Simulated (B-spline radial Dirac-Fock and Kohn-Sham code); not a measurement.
**Subshell photoionisation cross sections of Pa against photon energy**

System: the free protactinium atom in the configuration [Rn] 5f3 7s2 (not the ground configuration).

Input of the calculation (task.json; shells as n, l, electrons):

```json
{"items": [{
  "Z": 91,
  "q": 0,
  "cfg": [[1, 0, 2], [2, 0, 2], [2, 1, 6], [3, 0, 2], [3, 1, 6], [3, 2, 10], [4, 0, 2], [4, 1, 6], [4, 2, 10], [4, 3, 14], [5, 0, 2], [5, 1, 6], [5, 2, 10], [5, 3, 3], [6, 0, 2], [6, 1, 6], [7, 0, 2]],
  "A": 231,
  "rrms": 5.6995,
  "do": ["binding", "quiet", "photo", "scan"],
  "hv": [21.22, 68.2, 145.0, 193.0, 261.0, 1253.6, 1420.0, 1486.9, 2984.4, 6390.0, 8440.0, 9251.7, 12000, 12700.0, 59318.2, 200000]
}]}
```

Command: `python xray_run.py task.json out`

Level of theory: the independent-particle Dirac-Slater model, thresholds from Dirac-Fock; a radial finite-basis atomic code. Values are in kb; a dash marks an energy below the computed threshold.

```csv
hν (eV),3p3/2,4p3/2,5s,5d3/2,6s
68.2,–,–,–,–,130
145,–,–,–,1260,42.5
193,–,–,–,303,32.4
261,–,–,–,97.7,23.1
1253.6,–,133,12.9,39.0,2.77
1420,–,114,10.8,32.6,2.28
1486.9,–,108,10.1,30.4,2.13
2984.4,–,38.2,3.38,8.57,0.697
6390,35.5,9.22,0.934,1.43,0.188
8440,20.2,5.14,0.567,0.671,0.114
9251.7,16.6,4.20,0.479,0.518,0.0961
12000,9.34,2.33,0.294,0.242,0.0588
12700,8.19,2.04,0.264,0.204,0.0528
59318.2,0.133,0.0344,0.0106,0.00112,0.00211
200000,0.00330,0.000874,0.000592,1.34e-05,0.000118
```

At 200000 eV the multipoles beyond E1 give 52.1 % of 3p3/2, 51.8 % of 4p3/2, 30.3 % of 5s, 71.9 % of 5d3/2, 30.4 % of 6s.
